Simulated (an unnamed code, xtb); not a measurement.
PBE against PBE0 for C3H12Si2 (SMILES CCC([SiH3])[SiH3]), multiplicity 1. Each level is taken at its own relaxed geometries (xtb for GFN2-xTB; the unnamed code for the rest; where no basis is named, def2-TZVP; DFT functionals carry a dispersion term only where D3 is named).

The structure compared is the lowest at PBE0 among those that both levels reach and that pass the checks made (modes over 15 cm⁻¹, clear bonding, no singlet with degenerate open orbitals and, where defined, T1 under 0.022 for singlets or 0.03 for open shells and <S²> within 0.1 of the pure value). Its geometry at PBE0:

```xyz
17

C     -0.9023     1.9845    -0.2179
C     -1.0609     0.4766    -0.0982
C      0.2274    -0.3171    -0.3788
Si    -0.1002    -2.1690    -0.3864
Si     1.6314     0.0830     0.8105
H     -0.1900     2.3772     0.5128
H     -1.8555     2.4925    -0.0543
H     -0.5405     2.2633    -1.2115
H     -1.4247     0.2298     0.9060
H     -1.8458     0.1464    -0.7887
H      0.5927    -0.0750    -1.3872
H     -0.3925    -2.6509     0.9923
H      1.0767    -2.9146    -0.9066
H     -1.2797    -2.4758    -1.2435
H      2.2461     1.4120     0.5434
H      1.1125     0.0791     2.2061
H      2.7053    -0.9423     0.7020
```
Charge 0, spin multiplicity 1.

```json
[
 {"quantity": "CCC([SiH3])[SiH3] (Cs) above CCC([SiH3])[SiH3] (C1) [another conformation, C–C–C–Si torsions 64/65° against 61/174°] (kcal/mol)", "GFN2-xTB": "-0.2", "PBE": "0.6", "PBE0": "0.6", "PBE − PBE0": "0.0"},
 {"quantity": "mean C–C bond (Å)", "GFN2-xTB": "1.528", "PBE": "1.539", "PBE0": "1.530", "PBE − PBE0": "+0.009"},
 {"quantity": "mean C–H bond (Å)", "GFN2-xTB": "1.091", "PBE": "1.103", "PBE0": "1.095", "PBE − PBE0": "+0.007"},
 {"quantity": "mean C–Si bond (Å)", "GFN2-xTB": "1.907", "PBE": "1.895", "PBE0": "1.882", "PBE − PBE0": "+0.013"},
 {"quantity": "mean Si–H bond (Å)", "GFN2-xTB": "1.465", "PBE": "1.498", "PBE0": "1.489", "PBE − PBE0": "+0.009"},
 {"quantity": "highest mode (cm⁻¹)", "GFN2-xTB": "3037", "PBE": "3038", "PBE0": "3121", "PBE − PBE0": "-83"},
 {"quantity": "harmonic zero-point energy (kcal/mol)", "GFN2-xTB": "81.90", "PBE": "81.16", "PBE0": "83.70", "PBE − PBE0": "-2.53"}
]
```

Energy differences are electronic, without zero-point terms. The ab initio and DFT runs are restricted. Only some starts were tried; other isomers or loose complexes may lie lower. Modes are matched by rank, not by symmetry. 

PBE0 is itself an approximate functional, so these are differences between two approximations. Differences are taken before rounding.
Bonds are judged by distance (1.2 times the sum of covalent radii, 1.32 for bridging hydrogen, 1.5 where pieces are held stiffly; atoms across a flat four-ring of two O, N, S or halogen bridges, and doubly bridged s-block atoms, are not joined).
